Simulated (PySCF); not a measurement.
## Which determinant of SrAt⁺ lies lowest?

Unrestricted PBE0; basis Sr def2-SVPD with ECP28, At def2-SVPD with ECP60; scalar-relativistic core potentials; PySCF 2.14. Outer shells of the fragments: Sr+ 5s1; At 5d10 6s2 6p5.

Followed along the bond (rough minima from three points):

```tsv
2Ms+1	unpaired	⟨S²⟩ at the start	R at minimum (Å)	Te (eV)
1	none	0.00	2.95	0.00
3	σ ↑, π ↑	2.00	none in the scan	≤ 2.52
```

Solutions found at the starting distance of 3.235 Å, counted from the lowest of them; the search is not exhaustive and high or unbound solutions are not listed, so other states can lie among these:

```csv
2Ms+1,unpaired,term,E (eV),⟨S²⟩,⟨Lz²⟩,μ (D)
1,none,¹Σ⁺,0.00,0.00,0.00,-16.47
3,"σ ↑, π ↑",³Π,2.38,2.00,1.01,-6.56
1,"σ ↓, π ↑",mixed,2.40,1.00,1.01,-6.53
3,σ ↑↑,³Σ⁺,3.08,2.00,0.00,-7.11
3,"π ↑, δ ↑",mixed,3.83,2.00,4.99,-7.79
3,"π ↑, δ ↑",mixed,3.83,2.00,5.00,-7.80
```

A term symbol is given only where ⟨S²⟩ and ⟨Lz²⟩ are close to those of a pure state; real π, δ and φ orbitals otherwise mix terms. A positive dipole points towards At; it is taken about the centre of mass and depends on that origin.

Spin–orbit coupling is left out, which matters for elements this heavy, above all for dissociation energies. Counting both spins, an empty level lies below a filled one in some of these solutions, because spin and occupation are held.

Time and hardware: the PySCF run behind this (2 atoms in its input) took 16 s of wall time on one thread (processor not recorded).
